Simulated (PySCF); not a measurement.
Input for PySCF:
```python
from pyscf import gto, scf, dft

mol = gto.M(
    atom='''
Si    2.242869    0.316408    0.202239
Si    0.026548   -0.325475   -0.384183
Si   -2.268152   -0.006400    0.164848
H     2.923302   -0.889503    0.682845
H     2.112986    1.321617    1.261227
H     2.872881    0.874492   -0.997670
H     0.103709   -1.270323   -1.513422
H    -2.898154   -1.326415    0.263387
H    -2.844484    0.809533   -0.907589
H    -2.287945    0.697143    1.450565
''',
    basis='6-31g*',
    charge=1,
    spin=0,
    verbose=4,
)

mf = dft.RKS(mol)
mf.xc = 'm062x'
mf.kernel()
```

Question: What is the computed number of basis functions (M062X/6-31G* (PySCF))?

Answer: 68

Question: Estimate the Mulliken (on the basis functions themselves) charges in atom order that M062X/6-31G* returns for this input.

Answer: Si1 0.29, Si2 0.31, Si3 0.29, H4 0.02, H5 0.01, H6 0.02, H7 0.02, H8 0.02, H9 0.02, H10 0.01

Question: Predict the nuclear repulsion energy from M062X/6-31G*.

Answer: 175.9693 Eh

Question: What is the computed HOMO energy (M062X/6-31G*)?

Answer: -14.61 eV

Question: What is the computed total energy (M062X/6-31G*)?

Answer: -872.2024 Eh

Question: Estimate the HOMO-LUMO gap that M062X/6-31G* returns for this input.

Answer: 6.45 eV
